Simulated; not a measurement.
Effect of the nuclear size on neutral flerovium, [Rn] 5f14 6d10 7s2 7p2. Calculated with a radial shooting solver on a logarithmic mesh with Libxc functionals: Dirac Kohn-Sham, LDA (Slater exchange, Perdew-Wang correlation), spin-unpolarised, spherical densities, finite nucleus; open shells fill j = l - 1/2 first; Fermi nuclear charge, rms radius 6.1 fm. The rms radius is varied about that value; shifts are against it.

rms radius (fm)  total energy shift (eV)  density at nucleus (e/bohr^3)  1s1/2 shift (meV)  2s1/2 shift (meV)  5p1/2 shift (meV)  6s1/2 shift (meV)  6p1/2 shift (meV)  7s1/2 shift (meV)  7p1/2 shift (meV)
5.005                              -1120                      5.065e+07            -395000             -86400               -345               -451              -63.3              -52.1               1.33
5.6825                              -431                      4.476e+07            -152000             -33200               -133               -173              -24.4              -20.0              0.507
6.1036                                 0                      4.175e+07              0.000              0.000              0.000              0.000              0.000              0.000              0.000
6.3477                               250                      4.019e+07              88100              19200               77.5                100               14.2               11.6             -0.292
7.2999                              1230                      3.506e+07             433000              94300                382                492               70.2               56.7              -1.42

Slopes of the eigenvalues against <r^2> in GHz/fm^2, as finite differences over the two radii next to the reference (eigenvalue slopes, not the field-shift constants of lines): 1s1/2 7250000, 2s1/2 1580000, 5p1/2 6360, 6s1/2 8260, 6p1/2 1170, 7s1/2 953, 7p1/2 -24.1.

Cost: 5 timed runs behind this took 0.26 s of wall time each, on one thread (processor not recorded).
